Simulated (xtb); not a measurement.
O$_{4}$Os, triplet, geometry from GFN2-xTB (such geometries of metal compounds can be far from the true shape) (an excited spin state: the ground state of OsO$_{4}$ is a closed-shell singlet).

xtb was given this input:
```
$ xtb mol.xyz --gfn 1 --uhf 2 --etemp 3000 --json

# file mol.xyz
5

Os    -0.00000000    -0.00000000    -0.00000000
O      1.25562739     0.85403793    -0.68566191
O      0.90693264    -1.04343838     0.92995844
O     -1.13864707    -1.09252818    -0.53476929
O     -1.02391295     1.28192863     0.29047276
```

What is the computed dipole moment (xtb 6.7.1 with GFN1-xTB)?

0.00 D

What is the computed total energy (a free energy at this electronic temperature) (GFN1-xTB)?

-21.8944 Eh
